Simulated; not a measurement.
Reactions of C3H7BO, SMILES `CBC(C)=O`.

Program: an electronic-structure code. Geometries: PBE0-D4/def2-TZVP. ΔE: electronic, gas phase. CCSD(T)/CBS is the MP2 limit (def2-TZVPP, def2-QZVPP) plus CCSD(T) − MP2 in def2-TZVPP, frozen cores. This one scheme is used for every species. Functionals use def2-TZVPP. def2 core potentials past Kr. For I outer-core shells are correlated without core-valence functions, which leaves a few kJ/mol of doubt a bond. One conformer a species, not always the lowest. Close contacts that the SMILES don't draw, and that count in the energies: O···B 1.75 Å in `BC(C)=O`.

| reaction | PBE0-D4 (kJ/mol) | CCSD(T)/CBS(def2) (kJ/mol) |
| --- | --- | --- |
| `CBC(C)=O` + H₂O → `CBO` + acetaldehyde | -142 | -143 |
| `CBC(C)=O` + `NBO[SiH3]` → `BC(C)=O` + `CB(N)O[SiH3]` | 1 | 4 |
| `CBC(C)=O` + `COC(=O)O` → `CBOC(=O)O` + acetone | -184 | -189 |
| `CBC(C)=O` + `OC1=C(F)C1` → `COC1=C(F)C1` + `BC(C)=O` | 90 | 92 |
| `CBC(C)=O` + `B[SiH]1BS1` → `BBC(C)=O` + `C[SiH]1BS1` | 1 | 2 |
| `CBC(C)=O` + HI → `CC(=O)I` + `BC` | 6 | 5 |
| `CBC(C)=O` + H₂S → `CBS` + acetaldehyde | -98 | -97 |
| `CBC(C)=O` + `CN(C)[CH2][AlH2]` → `CB[CH2][AlH2]` + dimethylacetamide | -171 | -161 |
| `CBC(C)=O` + `CC(N)O` → `CNC(C)O` + `CBC=O` | 74 | 71 |

Largest T1 diagnostic: 0.020, for `B[SiH]1BS1`.

Wall times of runs on species here: PBE0-D4/def2-TZVP vibrational analysis (22 runs), 0.8 s to 5.4 min each. They ran on 2 to 4 threads of various AMD EPYC, Arm Neoverse and Intel Xeon processors (where recorded), plus one NVIDIA H100 GPU for one of the runs. Some shared hosts and GPUs; development build.
